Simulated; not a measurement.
Reactions of CH$_{4}$OS$_{2}$Si (`SS[SiH]1CO1`).

Isolated molecules relaxed with PBE0-D4/def2-TZVP; ΔE leaves out vibrations. CBS: MP2 limit from def2 TZ/QZ plus the TZ coupled-cluster correction, frozen cores. This one scheme is used for every species. DFT in def2-TZVPP. For As, Br outer-core shells are correlated without core-valence functions, which leaves a few kJ/mol of doubt a bond. Scalar relativity is left out up to krypton. One conformer a species, not always the lowest.

```tsv
reaction	CCSD(T)/CBS(def2) (kJ/mol)
`SS[SiH]1CO1` + `C[S][AlH][Cl]` → `[Cl][AlH][SiH]1CO1` + `CSSS`	?
`SS[SiH]1CO1` + `[AsH3]` → `[AsH2][SiH]1CO1` + `SS`	36
`SS[SiH]1CO1` + HCl → `Cl[SiH]1CO1` + `SS`	-32
`SS[SiH]1CO1` + HBr → `Br[SiH]1CO1` + `SS`	-30
```

(1) Fill in the missing values. (Best estimate.)

Largest T1 diagnostic: 0.015, for `[Cl][AlH][SiH]1CO1`.

Results:

(1) The calculation gave: `SS[SiH]1CO1` + `C[S][AlH][Cl]` → `[Cl][AlH][SiH]1CO1` + `CSSS`: +177.4 kJ/mol.

Wall-clock times of runs on species here: PBE0-D4/def2-TZVP vibrational analysis (10 runs), 1.5 s to 2.8 min each. They ran on 2 to 4 threads of various AMD EPYC and Arm Neoverse processors (where recorded). Some shared hosts; development build.
